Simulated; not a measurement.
## Ligand exchange: C4H9Cl + C2H11NSi2 → C4H11N + C2H9ClSi2

Species: C4H9Cl (1-chlorobutane) `CCCCCl`, singlet; C2H11NSi2 `CC[SiH](N)[SiH3]`, singlet; C4H11N (butylamine) `CCCCN`, singlet; C2H9ClSi2 `CC[SiH]([SiH3])Cl`, singlet. The partners trade Cl for NH2: C–Cl and Si–NH2 bonds give way to C–NH2 and Si–Cl.

Shapes, held fixed at every level: PBE0-D4/def2-TZVP. Flexible molecules stand in one conformer, not always the lowest. Programs: an electronic-structure code. Electronic energies: no zero-point or thermal term.

Question: Estimate ΔE of this reaction.

Answer: The highest level, CCSD(T)/CBS estimate, gives ΔE = -37.6 kJ/mol; the levels span -39.3 to -36.4. The column of differences is taken from that level and isn't an error. No measured value is set beside it here. The CBS estimate extrapolates MP2 from def2-TZVPP and def2-QZVPP and adds CCSD(T) − MP2 in the triple-zeta set, cores frozen.

```json
{"level": "r2SCAN-D4/def2-TZVPP", "kind": "meta-GGA", "ΔE (kJ/mol)": "-38.5", "less CCSD(T)/CBS estimate": "-0.9"}
{"level": "B3LYP-D4/def2-TZVPP", "kind": "global hybrid", "ΔE (kJ/mol)": "-37.2", "less CCSD(T)/CBS estimate": "+0.4"}
{"level": "wB97M-V/def2-TZVPP", "kind": "range-separated hybrid", "ΔE (kJ/mol)": "-39.3", "less CCSD(T)/CBS estimate": "-1.7"}
{"level": "B2PLYP/def2-TZVPP", "kind": "double hybrid", "ΔE (kJ/mol)": "-36.4", "less CCSD(T)/CBS estimate": "+1.2"}
{"level": "MP2/def2-TZVPP", "kind": "perturbation theory", "ΔE (kJ/mol)": "-38.7", "less CCSD(T)/CBS estimate": "-1.1"}
{"level": "CCSD(T)/def2-TZVPP", "kind": "coupled cluster or CI", "ΔE (kJ/mol)": "-38.0", "less CCSD(T)/CBS estimate": "-0.4"}
{"level": "CCSD/def2-TZVPP", "kind": "coupled cluster or CI", "ΔE (kJ/mol)": "-38.6", "less CCSD(T)/CBS estimate": "-1.0"}
{"level": "CCSD(T)/CBS estimate", "kind": "coupled cluster or CI", "ΔE (kJ/mol)": "-37.6", "less CCSD(T)/CBS estimate": "0.0"}
```

Time and hardware: 22 of the runs behind this (inputs of 14 to 16 atoms) needed 2.7 s to 2.9 min of wall time each (median 6.8 s), on 2 to 4 threads of AMD EPYC 7R13 or Intel Xeon 6975P-C, plus one NVIDIA H100 GPU for 11 of the runs. The hosts and some GPUs were shared, so the times are rough. The program was a development build.
